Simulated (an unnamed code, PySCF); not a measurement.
Reaction 2 R1 → P1, each structure at its B3LYP-D3(BJ)/def2-TZVP stationary point, reached from a drawn start (curvature not checked).
R1, N2 (SMILES N#N) (charge 0, multiplicity 1):
```xyz
2

N      0.0000     0.0000     0.5455
N      0.0000     0.0000    -0.5455
```
P1, N4 (SMILES N#N.N#N) (charge 0, multiplicity 1):
```xyz
4

N      0.000     0.000    -3.102
N      0.000     0.000    -2.011
N      0.000     0.000     2.011
N      0.000     0.000     3.102
```

P less R. No zero-point or thermal terms. One arrangement of each flexible species, with no search for the lowest. No counterpoise correction.

Frozen-core correlation throughout. CBS(a, b) extrapolates the correlation energy as X⁻³ and adds the Hartree–Fock energy of set b.

Programs: unnamed code (Gaussian basis) for Hartree–Fock, density functionals and correlated methods; PySCF for the D3/D4 terms. Each number belongs to the level named beside it.

PBE/def2-TZVPPD gives -0.2 kJ/mol for the reaction energy.

Task: How do the other levels lie against it? Give each less PBE: PBE-D3(BJ)/def2-TZVPPD, r2SCAN/def2-TZVPPD, B3LYP/def2-TZVPPD, wB97M-V/def2-TZVPPD, B2PLYP/def2-TZVPPD, MP2/CBS(aug-cc-pVTZ, aug-cc-pVQZ), CCSD(T)/CBS(aug-cc-pVTZ, aug-cc-pVQZ).

Result: PBE-D3(BJ)/def2-TZVPPD -0.5; r2SCAN/def2-TZVPPD 0.5; B3LYP/def2-TZVPPD 0.7; wB97M-V/def2-TZVPPD -0.1; B2PLYP/def2-TZVPPD 0.2; MP2/CBS(aug-cc-pVTZ, aug-cc-pVQZ) -0.1; CCSD(T)/CBS(aug-cc-pVTZ, aug-cc-pVQZ) 0.0 kJ/mol. 4 of 7 lie above PBE; the widest gap is to B3LYP/def2-TZVPPD.

The unnamed code is an electronic-structure program.
